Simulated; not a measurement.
One start relaxed at several levels (unnamed code in def2-TZVP; the program runs unrestricted): NiC, multiplicity 3.

```xyz
2

Ni    -0.0271     0.0127    -1.0172
C      0.0271    -0.0127     1.0172
```
Charge 0, spin multiplicity 3.

Bonds are judged by distance (1.2 times the sum of covalent radii, 1.32 for bridging hydrogen, 1.5 where pieces are held stiffly; atoms across a flat four-ring of two O, N, S or halogen bridges, and doubly bridged s-block atoms, are not joined).

The multiplicity alone is fixed; the levels may sit in different spatial states.

```tsv
level	first stationary point	lowering from it (kcal/mol)	final structure	point group	C–Ni bonds (Å)	lowest mode (cm⁻¹)	rough cost (core-s, shared machine)
PBE	minimum	0.0	same bonds	C∞v	1.624	865	50
r2SCAN	minimum	0.0	same bonds	C∞v	1.608	875	200
B3LYP (VWN5)	minimum	0.0	same bonds	C∞v	1.627	785	70
PBE0	minimum	0.0	same bonds	C∞v	1.664	606	100
```

PBE: At this level the state lies 9.96 kcal/mol above the end found at multiplicity 1, a state with doubts of its own.
PBE: At the end point <S²> = 2.01.
r2SCAN: At this level the state lies 5.80 kcal/mol above the end found at multiplicity 1, a state with doubts of its own.
r2SCAN: At the end point <S²> = 2.04.
B3LYP (VWN5): At this level the state lies 6.05 kcal/mol above the end found at multiplicity 1, a state with doubts of its own.
B3LYP (VWN5): At the end point <S²> = 2.07.
PBE0: At this level the state lies 2.34 kcal/mol above the end found at multiplicity 1, a broken-symmetry solution with <S²> = 0.70 against 0 for a pure singlet.
PBE0: <S²> is 2.43 against 2.00 for a pure state, so the energy is that of a mixture of spin states.
